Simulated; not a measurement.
Computed with an electronic-structure code on PBE0-D4/def2-TZVP structures; ΔE is electronic, products minus reactants. CCSD(T)/CBS is the MP2 limit (def2-TZVPP, def2-QZVPP) plus CCSD(T) − MP2 in def2-TZVPP, frozen cores. Functionals use def2-TZVPP. B3LYP here is the variant with VWN-RPA as its local correlation; programs differ in this. One conformer a species, not always the lowest.

`B[SiH2]CF` + `N=C(O)Cl` → `BOC(=N)Cl` + `FC[SiH3]`  (cleavage of the B–Si bond)

```tsv
level	ΔE (kcal/mol)	difference from CCSD(T)/CBS
LDA (SPW92)	-28.8	1.1
revPBE-D4	-26.8	3.1
r2SCAN-D4	-28.3	1.6
B3LYP-D4	-30.4	-0.5
BHLYP-D4	-31.1	-1.2
CAM-B3LYP-D4	-31.5	-1.6
ωB97X-V	-29.2	0.7
PBE-QIDH	-29.0	0.9
PBE	-26.8	3.1
BLYP	-29.8	0.1
B3LYP	-30.1	-0.2
CAM-B3LYP	-31.4	-1.5
CCSD(T)/def2-SVP	-33.8	-3.9
HF/def2-TZVPP	-31.4	-1.5
SCS-MP2/def2-QZVPP	-31.5	-1.6
CCSD/CBS(def2)	-29.8	0.1
CCSD(T)/CBS	-29.9	0
```

Largest T1 diagnostic among the species: 0.014.

At CCSD(T), def2-SVP lies −3.9 kcal/mol from the extrapolated value and def2-TZVPP −0.5 kcal/mol. Leaving LDA and LC-ωPBE aside and taking each functional with its dispersion term where it has one, the values spread over 4.6 kcal/mol, from CAM-B3LYP-D4 to revPBE-D4. LDA lies −2.0 kcal/mol from PBE without D4.

CCSD(T)/CBS has its own doubt, a few kJ/mol and more with outer-core shells, so smaller differences from it don't rank the levels.

Wall times of runs on species here (6 to 10 atoms): revPBE-D4/def2-TZVPP single point (4 runs), 1.4 to 4.2 s each; PBE0-D4/def2-TZVPP single point (4 runs), 1.7 to 6 s each; wB97X-V/def2-TZVPP single point (4 runs), 5.5 to 16 s each; PBE0-D4/def2-TZVP vibrational analysis (4 runs), 55 s to 3.9 min each. They ran on 2 threads of various Arm Neoverse processors. The hosts were shared, and the program was a development build.
